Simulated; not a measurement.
Reactions of AlBFH$_{3}$O$_{2}$ (`B[O][Al]([OH])[F]`).

Calculated with an electronic-structure code (gas phase, PBE0-D4/def2-TZVP geometries, no zero-point term in ΔE). CCSD(T)/CBS adds triple-zeta CCSD(T) − MP2 to the extrapolated MP2 energy (def2 sets, frozen cores). This one scheme is used for every species, atoms too. DFT in def2-TZVPP. Open shells (•) are unrestricted, without spin–orbit coupling. Spin–orbit coupling would lower the free atoms: a little for Al, B, F, O. def2 core potentials past Kr. Bonds to Br, Ge, Te are less sure, by a few kJ/mol each and by 10 to 20 or more in all where they break to atoms, as the def2 sets lack core-valence functions. Scalar relativity is left out up to krypton. One conformer a species, not always the lowest.

| reaction | CCSD(T)/CBS(def2) (kcal/mol) |
| --- | --- |
| `B[O][Al]([OH])[F]` + HCl → `[OH][Al]([F])[Cl]` + `BO` | -6.9 |
| `B[O][Al]([OH])[F]` + CH₃OH → `C[O][Al]([OH])[F]` + `BO` | -0.1 |
| `B[O][Al]([OH])[F]` + `S[SiH2][GeH3]` → `[OH][Al]([F])[SH]` + `BO[SiH2][GeH3]` | ? |
| `B[O][Al]([OH])[F]` + CH₄ → `[CH3][Al]([OH])[F]` + `BO` | 29.9 |
| `B[O][Al]([OH])[F]` + `O[SiH3]` → `[OH][Al]([F])[O][SiH3]` + `BO` | -6.7 |
| `B[O][Al]([OH])[F]` + `OC[SiH2]Br` → `BOC[SiH2]Br` + `[OH][Al]([OH])[F]` | -2.4 |
| `B[O][Al]([OH])[F]` + H₂S → `[OH][Al]([F])[SH]` + `BO` | ? |
| `B[O][Al]([OH])[F]` + H₂Te → `[OH][Al]([F])[TeH]` + `BO` | 2.9 |
| `B[O][Al]([OH])[F]` + `[CH3][GeH2][Br]` → `[OH][Al]([F])[Br]` + `B[O][GeH2][CH3]` | ? |
| `B[O][Al]([OH])[F]` → Al• + B• + F• + 3 H• + 2 O• | 792.4 |

Question: Fill in the missing values. (Estimate.)

Answer: The calculation gave: `B[O][Al]([OH])[F]` + `S[SiH2][GeH3]` → `[OH][Al]([F])[SH]` + `BO[SiH2][GeH3]`: -0.6 kcal/mol; `B[O][Al]([OH])[F]` + H₂S → `[OH][Al]([F])[SH]` + `BO`: +4.4 kcal/mol; `B[O][Al]([OH])[F]` + `[CH3][GeH2][Br]` → `[OH][Al]([F])[Br]` + `B[O][GeH2][CH3]`: +6.8 kcal/mol.

Largest T1 diagnostic: 0.018, for Al•.

Wall-clock times of runs on species here (2 to 11 atoms): PBE0-D4/def2-TZVPP single point (22 runs), 0.2 to 8.5 s each on 2 to 4 threads; PBE0-D4/def2-TZVP relaxation (22 runs), 0.6 to 76 s each on 2 to 4 threads; CCSD(T)/def2-TZVPP single point (22 runs), 0.25 s to 3.4 min each on 2 to 4 threads, plus one NVIDIA H100 GPU for 3 of the runs; PBE0-D4/def2-TZVP vibrational analysis (19 runs), 1.5 s to 4.4 min each on 2 to 4 threads. They ran on various AMD EPYC and Arm Neoverse processors (where recorded). Some hosts and some GPUs were shared, so the times are rough. The program was a development build.
